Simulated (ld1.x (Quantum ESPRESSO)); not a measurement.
**Tm (Z = 69): PAW pseudisation with PBE, scalar-relativistic reference atom.**

- Element: thulium (Tm)
- Generator: ld1.x (Quantum ESPRESSO) 7.5
- Type: PAW
- Functional: PBE
- Relativity: scalar-relativistic
- Frozen core: [Kr] 4d10 4f12
- Valence charge: 11
- Reference configuration: 5s2 5p6 5d1 6s2 6p0
- Partial waves: 5s (bound): rcut 1.85, rcutus 2.45 bohr; 6s (bound): rcut 1.85, rcutus 2.45 bohr; 5p (bound): rcut 1.90, rcutus 2.10 bohr; 6p (bound, empty): rcut 1.90, rcutus 2.10 bohr; 5d (bound): rcut 2.55, rcutus 2.70 bohr; 5d channel at 0.25 Ry: rcut 2.55, rcutus 2.70 bohr
- Local potential: all-electron potential smoothed inside 1.75 bohr (lloc = -2)
- Core correction: Bessel-smoothed model core inside 1.60 bohr
- Augmentation charge: PSQ, inside the norm-conserving radii

All-electron outer shells of the reference configuration (PBE, scalar-relativistic, ld1.x):

| shell | level (eV) | outermost node (bohr) | outermost maximum (bohr) |
| --- | --- | --- | --- |
| 4d | -178.99 | 0.24 | 0.50 |
| 5s | -57.66 | 0.59 | 1.08 |
| 5p | -30.39 | 0.63 | 1.24 |
| 4f | -9.57 | – | 0.49 |
| 6s | -4.49 | 1.46 | 3.17 |
| 5d | -1.97 | 0.71 | 1.87 |
| 6p | -1.34 | 1.78 | 4.39 |

Calculated quality:

```json
{
  "Cutoffs needed": "18 Ry and 30 Ry (the cutoffs (Ry, on a coarse ladder) from which the occupation-weighted sum of valence levels, in a spherical-Bessel basis at the reference potential, stays within 10 and 1 mRy of its value at 400 Ry)",
  "Ghost test": "no extra level below or beside the all-electron valence levels (s, p, d, f tested) (spherical-Bessel basis up to 400 Ry, 20 bohr box)",
  "Configuration tests": "test run stopped at test 3 of 7 (negative rho)",
  "Lowest eigenvalue of the overlap operator": "0.09 (s channel)",
  "Density cutoff estimated by the generator": "91 Ry"
}
```

Generation and tests took about 2.8 s on one core of a shared server CPU.
